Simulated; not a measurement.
Series InMe2X: PBE0-D4/def2-TZVP single points on relaxed structures, gas phase. Core potentials for I, In, Te, no spin–orbit coupling. Binding counts from free atoms in the multiplicity of their measured ground term, without zero-point energy. The structures are stationary points that may keep the symmetry of their start. Remarks come from the PBE and PBE0 runs and from stability tests at other levels; not every state was tested. HOMO above LUMO (over both spins in singlets and doublets, within one spin in higher multiplets; at PBE or PBE0), or a gap under 0.15 eV within one spin, warns that the state may not be the lowest or that an electron is smeared out.

```json
{"species": "InMe2Br (C2H6BrIn)", "atoms": "10", "state": "singlet", "geometry": "r2SCAN-D4/def2-SVP", "HOMO (eV)": "-7.35", "LUMO (eV)": "-1.30", "gap (eV)": "6.06", "vertical IE (eV)": "9.24", "vertical triplet (eV)": "4.62", "binding per atom (eV)": "3.44", "point group (within 0.1 Å)": "–", "remarks": "–"}
{"species": "InMe2F (C2H6FIn)", "atoms": "10", "state": "singlet", "geometry": "B3LYP-D4/def2-SVP", "HOMO (eV)": "-7.69", "LUMO (eV)": "-1.04", "gap (eV)": "6.66", "vertical IE (eV)": "9.67", "vertical triplet (eV)": "4.91", "binding per atom (eV)": "3.55", "point group (within 0.1 Å)": "–", "remarks": "gap within one spin near zero at PBE or PBE0 (triplet)"}
{"species": "InMe2I (C2H6IIn)", "atoms": "10", "state": "singlet", "geometry": "PBE0-D4/def2-SVP", "HOMO (eV)": "-6.94", "LUMO (eV)": "-1.38", "gap (eV)": "5.55", "vertical IE (eV)": "8.83", "vertical triplet (eV)": "4.33", "binding per atom (eV)": "3.39", "point group (within 0.1 Å)": "–", "remarks": "–"}
{"species": "InMe2Cl (C2H6ClIn)", "atoms": "10", "state": "singlet", "geometry": "PBE0-D4/def2-SVP", "HOMO (eV)": "-7.57", "LUMO (eV)": "-1.21", "gap (eV)": "6.36", "vertical IE (eV)": "9.46", "vertical triplet (eV)": "4.78", "binding per atom (eV)": "3.48", "point group (within 0.1 Å)": "–", "remarks": "–"}
{"species": "InMe2(OH) (C2H7InO)", "atoms": "11", "state": "singlet", "geometry": "PBE-D4/def2-SVP", "HOMO (eV)": "-7.45", "LUMO (eV)": "-0.77", "gap (eV)": "6.68", "vertical IE (eV)": "9.37", "vertical triplet (eV)": "4.96", "binding per atom (eV)": "3.53", "point group (within 0.1 Å)": "–", "remarks": "gap within one spin near zero at PBE or PBE0 (+1 doublet), gap within one spin near zero at PBE or PBE0 (triplet)"}
{"species": "InMe2(TeMe) (C3H9InTe)", "atoms": "14", "state": "singlet", "geometry": "PBE-D4/def2-SVP", "HOMO (eV)": "-5.95", "LUMO (eV)": "-1.07", "gap (eV)": "4.88", "vertical IE (eV)": "7.74", "vertical triplet (eV)": "3.53", "binding per atom (eV)": "3.50", "point group (within 0.1 Å)": "–", "remarks": "gap within one spin near zero at PBE or PBE0 (+1 doublet), gap within one spin near zero at PBE or PBE0 (triplet)"}
{"species": "InMe2Ph (C8H11In)", "atoms": "20", "state": "singlet", "geometry": "PBE-D4/def2-SVP", "HOMO (eV)": "-7.06", "LUMO (eV)": "-1.25", "gap (eV)": "5.80", "vertical IE (eV)": "8.61", "vertical triplet (eV)": "3.97", "binding per atom (eV)": "4.44", "point group (within 0.1 Å)": "C2", "remarks": "gap within one spin near zero at PBE or PBE0 (+1 doublet), HOMO above LUMO (+1 doublet)"}
{"species": "InMe2(OiPr) (C5H13InO)", "atoms": "20", "state": "singlet", "geometry": "PBE-D4/def2-SVP", "HOMO (eV)": "-6.86", "LUMO (eV)": "-0.87", "gap (eV)": "6.00", "vertical IE (eV)": "8.62", "vertical triplet (eV)": "4.63", "binding per atom (eV)": "3.86", "point group (within 0.1 Å)": "–", "remarks": "gap within one spin near zero at PBE or PBE0 (+1 doublet), gap within one spin near zero at PBE or PBE0 (triplet)"}
```

Question: Estimate the rows for InMe2H (C2H7In) (singlet, r2SCAN-D4/def2-SVP geometry); InMe2(PH2) (C2H8InP) (singlet, PBE0-D4/def2-SVP geometry); InMe2(NH2) (C2H8InN) (singlet, r2SCAN-D4/def2-SVP geometry).

Answer: 
```tsv
species	atoms	state	geometry	HOMO (eV)	LUMO (eV)	gap (eV)	vertical IE (eV)	vertical triplet (eV)	binding per atom (eV)	point group (within 0.1 Å)	remarks
InMe2H (C2H7In)	10	singlet	r2SCAN-D4/def2-SVP	-7.19	-1.23	5.96	9.14	4.33	3.35	C2	gap within one spin near zero at PBE or PBE0 (+1 doublet), gap within one spin near zero at PBE or PBE0 (triplet), HOMO above LUMO (triplet)
InMe2(PH2) (C2H8InP)	12	singlet	PBE0-D4/def2-SVP	-6.59	-1.15	5.44	8.42	3.87	3.31	–	gap within one spin near zero at PBE or PBE0 (+1 doublet), gap within one spin near zero at PBE or PBE0 (triplet)
InMe2(NH2) (C2H8InN)	12	singlet	r2SCAN-D4/def2-SVP	-6.50	-0.36	6.14	8.58	4.57	3.47	–	gap within one spin near zero at PBE or PBE0 (+1 doublet), gap within one spin near zero at PBE or PBE0 (triplet)
```

The gap (eV) runs from 4.88 (InMe2(TeMe)) to 6.68 (InMe2(OH)). The vertical IE (eV) runs from 7.74 (InMe2(TeMe)) to 9.67 (InMe2F). The vertical triplet (eV) runs from 3.53 (InMe2(TeMe)) to 4.96 (InMe2(OH)).

Wall times, where recorded: PBE0-D4/def2-TZVP single point (33 runs, 10 to 20 atoms), 1.4 s to 7 min each on 2 to 4 threads; r2SCAN-D4/def2-SVP relaxation (3 runs, 10 to 12 atoms), 8 to 17 s each on 4 threads; PBE0-D4/def2-SVP relaxation (3 runs, 10 to 12 atoms), 11 to 58 s each on 2 to 4 threads; B3LYP-D4/def2-SVP relaxation (10 atoms), 21 s on 4 threads; PBE-D4/def2-SVP relaxation (4 runs, 11 to 20 atoms), 7 to 44 s each on 2 to 4 threads. They ran on various AMD EPYC, Arm Neoverse and Intel Xeon processors. Launch command of the longest: `dft run in.yaml --threads 4 --pin off --events-out ev --progress --plain --max-ram 6963MiB`. This isn't a like-for-like benchmark. The hosts were shared with other jobs. The program was a development build.
